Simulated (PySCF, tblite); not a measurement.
Isomers of C7H11PS. Computed with GFN2-xTB (tblite): harmonic, unscaled wavenumbers at the GFN2-xTB geometry, gas phase. Errors from tens to a few hundred cm⁻¹ against measured bands are possible. One conformer each.

Electronic energies: PBE0/pcSseg-1 single points on the GFN2-xTB geometries (PySCF, gas phase).

```tsv
SMILES	electronic energy, lowest = 0 (kJ/mol)
Cc1scpc1C(C)C	26.2
CC1=C[P@]1(=S)C1CCC1	200.1
C=CC1=C(C)P1CSC	242.1
C=CC1=CC[P@@](C)(=S)C1	0.0
```

**Question.** How do GFN2-xTB zero-point energies change the relative energies?

**Answer.** 
| SMILES | ZPE (kJ/mol) | of it from modes above 1550 cm⁻¹ | electronic (kJ/mol) | with ZPE, lowest = 0 (kJ/mol) | lowest mode (cm⁻¹) | rings |
| --- | --- | --- | --- | --- | --- | --- |
| C=CC1=CC[P@@](C)(=S)C1 | 412.4 | 218.1 | 0.0 | 0.0 | 54 | 1 |
| Cc1scpc1C(C)C | 421.6 | 198.9 | 26.2 | 35.3 | 31 | 1 |
| CC1=C[P@]1(=S)C1CCC1 | 418.6 | 207.9 | 200.1 | 206.3 | 30 | 2 |
| C=CC1=C(C)P1CSC | 405.9 | 219.7 | 242.1 | 235.6 | 28 | 1 |

The zero-point energies span 15.7 kJ/mol, from `C=CC1=C(C)P1CSC` to `Cc1scpc1C(C)C`. The order is unchanged.

**Question.** And how do the electronic energies of GFN2-xTB itself compare?

**Answer.** `C=CC1=CC[P@@](C)(=S)C1` 0.0; `Cc1scpc1C(C)C` 14.5; `CC1=C[P@]1(=S)C1CCC1` 171.1; `C=CC1=C(C)P1CSC` 257.7 kJ/mol, lowest = 0. Against the energies above, taken from the same isomer `C=CC1=CC[P@@](C)(=S)C1`, the largest difference is 29.0 kJ/mol.

**Question.** What do entropy and thermal enthalpy add at 298.15 K and 1 bar (rigid rotor, harmonic oscillator, one conformer each)?

**Answer.** 
```json
{"SMILES": "C=CC1=CC[P@@](C)(=S)C1", "point group": "C1", "symmetry number": "1", "S (J/(mol K))": "423.6", "H − H(0) (kJ/mol)": "30.62", "ZPE + H − H(0) − TS (kJ/mol)": "316.7"}
{"SMILES": "Cc1scpc1C(C)C", "point group": "C1", "symmetry number": "1", "S (J/(mol K))": "427.8", "H − H(0) (kJ/mol)": "30.79", "ZPE + H − H(0) − TS (kJ/mol)": "324.8"}
{"SMILES": "CC1=C[P@]1(=S)C1CCC1", "point group": "C1", "symmetry number": "1", "S (J/(mol K))": "437.9", "H − H(0) (kJ/mol)": "30.96", "ZPE + H − H(0) − TS (kJ/mol)": "319.0"}
{"SMILES": "C=CC1=C(C)P1CSC", "point group": "C1", "symmetry number": "1", "S (J/(mol K))": "470.7", "H − H(0) (kJ/mol)": "35.37", "ZPE + H − H(0) − TS (kJ/mol)": "300.9"}
```

Wall times with 20 atoms in the input, where recorded: PBE0/pcSseg-1 NMR shielding in PySCF (4 runs), 46 s to 2.2 min each. They ran on one thread of Arm Neoverse V1 or Intel Xeon Platinum 8488C (where recorded). Each time covers all that its run computed. Some hosts were shared with other jobs.
